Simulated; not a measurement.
The numbers below are computed, except where a source is named.
Problem. Isoelectronic series with 5 electrons, all held in the configuration [He] 2s2 2p1, which need not be the ground one along the series. Level of theory: Dirac Kohn-Sham, PBE, spin-unpolarised, spherical densities, point nucleus; open shells are shared between the two j in proportion to 2j + 1 (a radial shooting solver on a logarithmic mesh with Libxc functionals). Total energies (hartree) and orbital eigenvalues (hartree):

| ion | E (hartree) | 2p3/2 | 2p1/2 | 2s1/2 |
|---|---|---|---|---|
| B | -24.60320 | -0.13251 | -0.13262 | -0.34702 |
| Al8+ | -204.17300 | -11.20329 | -11.22938 | -12.28417 |
| Sc16+ | -562.16234 | -38.35231 | -38.58229 | -40.48097 |
| Cu24+ | -1102.41071 | -81.58620 | -82.52591 | -85.29905 |
| Rb32+ | -1830.96346 | -141.0016 | -143.6839 | -147.3807 |
| Rh40+ | -2756.38880 | -216.7407 | -222.9626 | -227.6526 |
| I48+ | -3890.32319 | -308.9900 | -321.6088 | -327.3868 |
| Pm56+ | -5248.3005 | -417.9814 | -441.3025 | -448.2951 |
| Tm64+ | -6851.0194 | -543.9946 | -584.2984 | -592.6757 |
| Ir72+ | -8726.3323 | -687.3596 | -753.6491 | -763.6422 |
| At80+ | -10912.4949 | -848.4587 | -953.5709 | -965.5009 |
| Np88+ | -13463.7881 | -1027.729 | -1190.076 | -1204.404 |
| Mt104+ | -20033.3481 | -1442.791 | -1814.208 | -1835.860 |
| Ts112+ | -24411.3975 | -1679.680 | -2242.014 | -2269.949 |

Estimate the row of Md96+.

Solution. E (hartree) -16461.0186; 2p3/2 -1225.660; 2p1/2 -1472.151; 2s1/2 -1489.575.

Timing: 15 timed runs behind this took 0.04 to 0.05 s of wall time each (median 0.04 s), on one thread (processor not recorded).
